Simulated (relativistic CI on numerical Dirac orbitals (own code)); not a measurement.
Radial Dirac CI calculation of I5+.

Command:

```sh
python run_levels.py task.json out
```

Input:

```
atom I  Z=53  charge=5  electrons=48
nucleus A=127  rms_radius_fm=4.7500
hamiltonian dirac-coulomb  breit=on  qed=on  c_scale=1
orbitals kli  potential=per-configuration
slater_scale 1
correlation none
mixing on
grid step=0.0125 r_max=33.5
scf mixing=0.4 start=green max_iterations=20 tolerance=2e-08 node_fill=0.2
configurations
  [Kr] 4d10 5s2
  [Kr] 4d10 5s 5p
end
```

Output:

```
SCF 1: [Kr] 4d10 5s2
 iter      energy (Ha)   residual   last orbital (Ha)
    1     -7074.443248   3.15e+00     -4.29295
    2     -7105.687803   1.17e+00     -3.24110
    3     -7110.232243   1.33e-01     -2.70904
    4     -7110.397749   9.88e-02     -2.71421
    5     -7110.394250   2.66e-02     -2.66349
    6     -7110.386332   2.42e-03     -2.64453
    7     -7110.386839   1.26e-03     -2.64473
    8     -7110.387401   4.99e-05     -2.64519
    9     -7110.387388   1.28e-05     -2.64516
   10     -7110.387385   7.55e-07     -2.64515
   11     -7110.387385   4.28e-09     -2.64515
SCF 2: [Kr] 4d10 5s 5p
 iter      energy (Ha)   residual   last orbital (Ha)
    1     -7074.098609   3.13e+00     -3.53148
    2     -7105.270297   1.16e+00     -2.65301
    3     -7109.807269   1.30e-01     -2.23609
    4     -7109.966788   9.53e-02     -2.23844
    5     -7109.962012   2.43e-02     -2.20097
    6     -7109.954555   2.24e-03     -2.18792
    7     -7109.955115   9.44e-04     -2.18803
    8     -7109.955519   5.43e-05     -2.18830
    9     -7109.955502   5.96e-06     -2.18828
   10     -7109.955500   1.36e-06     -2.18827
   11     -7109.955501   1.29e-08     -2.18828
orbital energies (Ha): 3d3/2 -24.6650  3d5/2 -24.2338  4s -8.8573  4p1/2 -7.1881  4p3/2 -6.7932  4d3/2 -4.1066  4d5/2 -4.0442  5s -2.6451
configuration averages (Ha): Dirac-Coulomb, Breit, QED
  5s2                          -7110.387385    5.394635    3.604446
  5s 5p                        -7109.955501    5.394758    3.603111
levels: no., configuration, term, J, E (cm-1), weight
   1 5s2                    1S   0                0.0  1.00
   2 5s 5p                  3P*  0            73436.2  1.00
   3 5s 5p                  3P*  1            77375.6  0.99
   4 5s 5p                  3P*  2            87358.5  1.00
   5 5s 5p                  1P*  1           130632.9  0.99
lowest total energy -7101.388304 Ha
end: converged
```

Against the reference input this run has: iteration limit 20, node fill of the KLI weights 0.2. The reference run ends at -7101.391101 Ha with Breit and QED terms.
